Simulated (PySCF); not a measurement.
Isomers of C7H10OSi.

All values: wB97X-D/def2-SVPD (PySCF) at PBE0-D3(BJ)/def2-SVP geometries, gas phase, one conformer each. Core orbitals are frozen in the response; Δα² is half the sum of the squared differences of the principal polarisabilities.

(1) Rank by dipole moment, highest first.
A. `[cH:1]1[cH:2][o:3][c:4]([C@@H:5]2[CH2:6][CH2:7][SiH2:8]2)[cH:9]1` with O3–C4–C5–C6 52°, C4–C5–C6–C7 -150°, C5–C6–C7–Si8 23°, C6–C7–Si8–C5 -19°, C4–C5–Si8–C7 140°
B. `[CH:1]#[C:2][C:3]1=[CH:4][C@@H:5]([CH3:6])[Si@@H:7]([OH:8])[CH2:9]1` with C5–Si7–O8–H -79°, C3–C4–C5–C6 -134°, C4–C5–Si7–O8 -100°, C5–Si7–C9–C3 -13°, C2–C3–C9–Si7 -171°
C. `[CH:1]#[C:2][C@@H:3]1[CH2:4][Si@@H:5]1/[CH:6]=[CH:7]\[O:8][CH3:9]` with C4–Si5–C6–C7 135°, C6–C7–O8–C9 175°
D. `[CH2:1]=[C:2]1[CH:3]=[CH:4]/[C:5]1=[C:6](\[CH3:7])[O:8][SiH3:9]` with C5–C6–O8–Si9 156°
E. `[CH3:1][SiH2:2][O:3][c:4]1[cH:5][cH:6][cH:7][cH:8][cH:9]1` with C1–Si2–O3–C4 -178°, Si2–O3–C4–C5 178°
F. `[CH:1]#[C:2][C@@H:3]1[CH2:4][Si@H:5]1/[CH:6]=[CH:7]/[O:8][CH3:9]` with C4–Si5–C6–C7 -23°, C6–C7–O8–C9 0°

(2) Rank by polarisability anisotropy Δα, lowest first.
A. `[CH:1]#[C:2][C@@H:3]1[CH2:4][Si@@H:5]1/[CH:6]=[CH:7]\[O:8][CH3:9]` with C4–Si5–C6–C7 135°, C6–C7–O8–C9 175°
B. `[CH:1]#[C:2][C:3]1=[CH:4][C@@H:5]([CH3:6])[Si@H:7]([OH:8])[CH2:9]1` with C5–Si7–O8–H -62°, C3–C4–C5–C6 -110°, C4–C5–Si7–O8 103°, C5–Si7–C9–C3 15°, C2–C3–C9–Si7 169°
C. `[CH2:1]=[C:2]1[CH:3]=[CH:4]/[C:5]1=[C:6](/[CH3:7])[O:8][SiH3:9]` with C5–C6–O8–Si9 163°
D. `[cH:1]1[cH:2][o:3][c:4]([C@@H:5]2[CH2:6][CH2:7][SiH2:8]2)[cH:9]1` with O3–C4–C5–C6 52°, C4–C5–C6–C7 -150°, C5–C6–C7–Si8 23°, C6–C7–Si8–C5 -19°, C4–C5–Si8–C7 140°
E. `[CH:1]#[C:2][SiH2:3][O:4]/[CH:5]=[CH:6]/[CH2:7][CH:8]=[CH2:9]` with C2–Si3–O4–C5 65°, Si3–O4–C5–C6 -4°, C5–C6–C7–C8 -116°, C6–C7–C8–C9 -119°
F. `[CH:1]#[C:2][C:3]1=[CH:4][C@@H:5]([CH3:6])[Si@@H:7]([OH:8])[CH2:9]1` with C5–Si7–O8–H -79°, C3–C4–C5–C6 -134°, C4–C5–Si7–O8 -100°, C5–Si7–C9–C3 -13°, C2–C3–C9–Si7 -171°

(3) Rank by vertical ionisation energy (ΔSCF), highest first.
A. `[CH2:1]=[C:2]1[CH:3]=[CH:4]/[C:5]1=[C:6](\[CH3:7])[O:8][SiH3:9]` with C5–C6–O8–Si9 156°
B. `[SiH3:1][O:2][CH2:3][c:4]1[cH:5][cH:6][cH:7][cH:8][cH:9]1` with Si1–O2–C3–C4 -65°, O2–C3–C4–C5 -44°
C. `[CH:1]#[C:2][C@@H:3]1[CH2:4][Si@H:5]1/[CH:6]=[CH:7]/[O:8][CH3:9]` with C4–Si5–C6–C7 -23°, C6–C7–O8–C9 0°
D. `[CH:1]#[C:2][C:3]1=[CH:4][C@@H:5]([CH3:6])[Si@@H:7]([OH:8])[CH2:9]1` with C5–Si7–O8–H -79°, C3–C4–C5–C6 -134°, C4–C5–Si7–O8 -100°, C5–Si7–C9–C3 -13°, C2–C3–C9–Si7 -171°
E. `[CH3:1][c:2]1[cH:3][cH:4][c:5]([O:6][SiH3:7])[cH:8][cH:9]1` with C4–C5–O6–Si7 180°
F. `[CH:1]#[C:2][C:3]1=[CH:4][C@@H:5]([CH3:6])[Si@H:7]([OH:8])[CH2:9]1` with C5–Si7–O8–H -62°, C3–C4–C5–C6 -110°, C4–C5–Si7–O8 103°, C5–Si7–C9–C3 15°, C2–C3–C9–Si7 169°

Results:

(1) C (3.72 D), F (3.20 D), B (1.87 D), D (1.66 D), E (1.04 D), A (0.73 D).

(2) E (5.70 Å³), D (6.07 Å³), B (8.50 Å³), F (9.02 Å³), A (10.30 Å³), C (11.24 Å³).

(3) B (9.06 eV), F (8.63 eV), D (8.48 eV), E (8.18 eV), C (8.03 eV), A (7.68 eV).

All values together:

| SMILES | μ (D) | HOMO (eV) | LUMO (eV) | α (Å³) | Δα (Å³) | ΔSCF removal energy (eV) |
| --- | --- | --- | --- | --- | --- | --- |
| Cc1ccc(O[SiH3])cc1 | 0.79 | -8.15 | 1.39 | 16.75 | 9.89 | 8.18 |
| C=C1C=C/C1=C(\C)O[SiH3] | 1.66 | -7.70 | 0.98 | 17.92 | 10.24 | 7.68 |
| C#C[C@@H]1C[Si@H]1/C=C/OC | 3.20 | -7.96 | 1.36 | 17.56 | 11.75 | 8.03 |
| C#C[SiH2]O/C=C/CC=C | 1.00 | -8.54 | 1.16 | 16.72 | 5.70 | 8.62 |
| C#CC1=C[C@@H](C)[Si@@H](O)C1 | 1.87 | -8.43 | 1.01 | 16.53 | 9.02 | 8.48 |
| C#C[C@@H]1C=CC[Si@H]1OC | 1.88 | -8.91 | 1.93 | 15.88 | 5.69 | 9.03 |
| [SiH3]OCc1ccccc1 | 1.14 | -9.01 | 1.16 | 16.15 | 6.27 | 9.06 |
| c1coc([C@@H]2CC[SiH2]2)c1 | 0.73 | -7.84 | 1.78 | 16.20 | 6.07 | 7.91 |
| C=C1C=C/C1=C(/C)O[SiH3] | 1.05 | -7.71 | 0.97 | 18.03 | 11.24 | 7.68 |
| C[SiH2]Oc1ccccc1 | 1.04 | -8.30 | 1.47 | 16.51 | 9.07 | 8.36 |
| C#CC1=C[C@@H](C)[Si@H](O)C1 | 0.97 | -8.57 | 0.89 | 16.46 | 8.50 | 8.63 |
| C#C[C@@H]1C[Si@@H]1/C=C\OC | 3.72 | -7.82 | 1.22 | 17.82 | 10.30 | 7.86 |

Conformers: `[CH3:1][c:2]1[cH:3][cH:4][c:5]([O:6][SiH3:7])[cH:8][cH:9]1` with C4–C5–O6–Si7 180°; `[CH2:1]=[C:2]1[CH:3]=[CH:4]/[C:5]1=[C:6](\[CH3:7])[O:8][SiH3:9]` with C5–C6–O8–Si9 156°; `[CH:1]#[C:2][C@@H:3]1[CH2:4][Si@H:5]1/[CH:6]=[CH:7]/[O:8][CH3:9]` with C4–Si5–C6–C7 -23°, C6–C7–O8–C9 0°; `[CH:1]#[C:2][SiH2:3][O:4]/[CH:5]=[CH:6]/[CH2:7][CH:8]=[CH2:9]` with C2–Si3–O4–C5 65°, Si3–O4–C5–C6 -4°, C5–C6–C7–C8 -116°, C6–C7–C8–C9 -119°; `[CH:1]#[C:2][C:3]1=[CH:4][C@@H:5]([CH3:6])[Si@@H:7]([OH:8])[CH2:9]1` with C5–Si7–O8–H -79°, C3–C4–C5–C6 -134°, C4–C5–Si7–O8 -100°, C5–Si7–C9–C3 -13°, C2–C3–C9–Si7 -171°; `[CH:1]#[C:2][C@@H:3]1[CH:4]=[CH:5][CH2:6][Si@H:7]1[O:8][CH3:9]` with C6–Si7–O8–C9 -77°; `[SiH3:1][O:2][CH2:3][c:4]1[cH:5][cH:6][cH:7][cH:8][cH:9]1` with Si1–O2–C3–C4 -65°, O2–C3–C4–C5 -44°; `[cH:1]1[cH:2][o:3][c:4]([C@@H:5]2[CH2:6][CH2:7][SiH2:8]2)[cH:9]1` with O3–C4–C5–C6 52°, C4–C5–C6–C7 -150°, C5–C6–C7–Si8 23°, C6–C7–Si8–C5 -19°, C4–C5–Si8–C7 140°; `[CH2:1]=[C:2]1[CH:3]=[CH:4]/[C:5]1=[C:6](/[CH3:7])[O:8][SiH3:9]` with C5–C6–O8–Si9 163°; `[CH3:1][SiH2:2][O:3][c:4]1[cH:5][cH:6][cH:7][cH:8][cH:9]1` with C1–Si2–O3–C4 -178°, Si2–O3–C4–C5 178°; `[CH:1]#[C:2][C:3]1=[CH:4][C@@H:5]([CH3:6])[Si@H:7]([OH:8])[CH2:9]1` with C5–Si7–O8–H -62°, C3–C4–C5–C6 -110°, C4–C5–Si7–O8 103°, C5–Si7–C9–C3 15°, C2–C3–C9–Si7 169°; `[CH:1]#[C:2][C@@H:3]1[CH2:4][Si@@H:5]1/[CH:6]=[CH:7]\[O:8][CH3:9]` with C4–Si5–C6–C7 135°, C6–C7–O8–C9 175°.

Task: By how much does the ΔSCF value exceed −ε(HOMO) over the species that have both?

Result: By -0.03 to 0.12 eV, 0.05 eV on average, over 12 species.

Run times: 12 timed runs behind this (TDDFT wB97X-D/def2-SVPD; inputs of 19 atoms) needed 4.5 to 20 min of wall time each (median 8 min), on one thread of various AMD EPYC, Arm Neoverse and Intel Xeon processors. The hosts were shared with other jobs.
